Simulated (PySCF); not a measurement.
AlAsH6, neutral, multiplicity 1. Atoms are numbered in the order given.

```xyz
8

Al     0.0000     0.0000     1.8486
H      0.0000     1.5869     2.0234
H     -1.3743    -0.7935     2.0234
H      1.3743    -0.7935     2.0234
As     0.0000     0.0000    -0.7736
H      1.1324     0.6538    -1.5241
H     -1.1324     0.6538    -1.5241
H      0.0000    -1.3076    -1.5241
```
Charge 0, spin multiplicity 1.

Geometry optimised at PBE0-D3(BJ)/def2-TZVP.

All values below come from PySCF 2.14.0 with TDDFT-ωB97X/def2-SVPD.

Vertical excitations; the highest root listed may be one member of a degenerate set.  State labels are in the subgroup Cs.

Computed excitation energies, oscillator strengths and character:
```tsv
state	symmetry	energy (eV)	λ (nm)	f	main pairs
S1	A'	6.81	182	0.000	HOMO−1→LUMO, HOMO−1→LUMO+6, HOMO−1→LUMO+3 (degenerate set)
S2	A"	6.81	182	0.000	HOMO→LUMO, HOMO→LUMO+6, HOMO→LUMO+3 (degenerate set)
S3	A"	7.57	164	0.000	HOMO−1→LUMO+2 34 %, HOMO→LUMO+1 33 %, HOMO−1→LUMO+5 15 %, HOMO→LUMO+4 15 %
S4	A'	7.59	163	0.006	HOMO−2→LUMO+1 (degenerate set)
S5	A"	7.59	163	0.006	HOMO−2→LUMO+2 (degenerate set)
S6	A'	7.62	163	0.135	HOMO−2→LUMO 74 %
S7	A'	7.72	161	0.002	HOMO−1→LUMO+1, HOMO→LUMO+2, HOMO−1→LUMO+3, HOMO−2→LUMO+1 (degenerate set)
S8	A"	7.72	161	0.002	HOMO−1→LUMO+2, HOMO→LUMO+1, HOMO→LUMO+3, HOMO−2→LUMO+2 (degenerate set)
S9	A"	7.98	155	0.201	HOMO→LUMO+3, HOMO→LUMO (degenerate set)
S10	A'	7.98	155	0.203	HOMO−1→LUMO+3, HOMO−1→LUMO (degenerate set)
T1	A'	6.46	192	0	HOMO−1→LUMO, HOMO−2→LUMO+1, HOMO−1→LUMO+6, HOMO−1→LUMO+3 (degenerate set)
T2	A"	6.46	192	0	HOMO→LUMO, HOMO−2→LUMO+2, HOMO→LUMO+6, HOMO→LUMO+3 (degenerate set)
T3	A'	6.67	186	0	HOMO−2→LUMO+1, HOMO−1→LUMO (degenerate set)
T4	A"	6.67	186	0	HOMO−2→LUMO+2, HOMO→LUMO (degenerate set)
```
Triplets are in the Tamm–Dancoff approximation, which puts them higher than full response would, so one can lie above its singlet here.
